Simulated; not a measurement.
One change: `C[SiH](O)S` becomes `C[SiH](O)[SiH2]O`.

PBE0-D4/def2-TZVP geometries, multiplicity 1. Each molecule was computed in one conformer, which needn't be the lowest.

| property | `C[SiH](O)S` |
| --- | --- |
| LUMO energy (PBE0/def2-TZVPP) / eV | 0.55 |
| HOMO energy (PBE/def2-TZVPP) / eV | -6.23 |
| size of the dipole moment (PBE/def2-TZVPP) / D | 0.72 |
| HOMO energy (ωB97M-V/def2-TZVPP) / eV | -9.71 |
| LUMO energy (PBE/def2-TZVPP) / eV | -0.36 |
| HOMO energy (B3LYP/def2-TZVPP) / eV | -7.23 |

What does the change do to each property? (Best estimate.)

Computed: 
| property | `C[SiH](O)[SiH2]O` | shift |
| --- | --- | --- |
| LUMO energy (PBE0/def2-TZVPP) / eV | -0.60 | -1.15 |
| HOMO energy (PBE/def2-TZVPP) / eV | -6.34 | -0.11 |
| size of the dipole moment (PBE/def2-TZVPP) / D | 1.70 | 0.98 |
| HOMO energy (ωB97M-V/def2-TZVPP) / eV | -9.65 | 0.06 |
| LUMO energy (PBE/def2-TZVPP) / eV | -1.45 | -1.09 |
| HOMO energy (B3LYP/def2-TZVPP) / eV | -7.39 | -0.16 |

With PBE0 the HOMO falls by 0.08 eV and the LUMO falls by 1.15 eV, so the gap narrows by about 1.07 eV. PBE moves the HOMO by -0.11 eV and ωB97M-V by 0.06 eV. Dipoles are sizes alone; their direction can turn.

B3LYP here is the variant with VWN-RPA as its local correlation; programs differ in this.

Positive LUMOs are unbound, so they and the gaps depend on the basis.

Wall-clock times of runs on species here (10 to 13 atoms): PBE0-D4/def2-TZVPP single point (2 runs), 3.8 to 3.9 s each on 2 to 4 threads; B97M-V/def2-TZVPP single point, 12 s on 2 threads; PBE0-D4/def2-TZVP relaxation (2 runs), 32 to 71 s each on 2 to 4 threads; PBE0-D4/def2-TZVP vibrational analysis, 2.5 min on 2 threads. The processor was Arm Neoverse V2. The hosts were shared, so the times are rough. The program was a development build.
